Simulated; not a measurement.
Results of a calculation; reference values are marked as such.
Species: Hf III. Configuration: [Xe] 4f14 5d2 (the NIST ground configuration).

Code: a radial shooting solver on a logarithmic mesh with Libxc functionals. Model: scalar-relativistic Kohn-Sham, PBEsol, spin-polarised, spherical densities, point nucleus; open shells are filled with parallel spins first (spin-orbit coupling, left out, can overturn this in heavy ions).

Energy parts (eV):
total: -410153.85
kinetic: 449427.32
electron-nucleus: -1010988.29
Hartree: 159644.21
exchange-correlation: -8237.09

Orbitals (lengths in bohr, moments of r in powers of bohr; <r^-3> diverges for s and p1/2):
orbital,occ.,eigenvalue (eV),<r^-3>
1s down,1,-65278.84,-
1s up,1,-65278.83,-
2s up,1,-11176.65,-
2s down,1,-11176.58,-
2p up,3,-9816.250,17780
2p down,3,-9816.199,17780
3s up,1,-2557.970,-
3s down,1,-2557.964,-
3p up,3,-2151.643,3921
3p down,3,-2151.634,3921
3d up,5,-1670.698,509.8
3d down,5,-1670.665,509.8
4s up,1,-527.0296,-
4s down,1,-526.9943,-
4p up,3,-393.7245,900.4
4p down,3,-393.6921,900.3
4d up,5,-221.5389,99.25
4d down,5,-221.4944,99.26
5s up,1,-82.3947,-
5s down,1,-81.6594,-
5p up,3,-51.0859,118.0
5p down,3,-50.0119,120.7
4f up,7,-31.9465,15.51
4f down,7,-31.7624,15.61
6s up,0,-17.9635,-
5d up,2,-17.3541,5.471
6s down,0,-16.3874,-
5d down,0,-15.7426,5.642
6p up,0,-12.2345,14.50

The highest occupied level is 5d up at -17.354 eV. The configuration is held as typed, so some empty levels lie below it. Summed over all electrons, <r^2> = 40.09 bohr^2, which gives a Langevin (diamagnetic) susceptibility term of -31.8 x 10^-6 cm^3/mol. For comparison, the ionisation energy in NIST's Atomic Spectra Database is 22.55 eV (theoretical). In exact Kohn-Sham theory the highest level is minus the ionisation energy, but local and semilocal functionals leave it too shallow, through self-interaction and a potential that decays too fast; potentials with the right tail come closer. Spin moment in Bohr magnetons: 2.

The calculation behind this took 0.38 s (wall time) on one thread (processor not recorded).
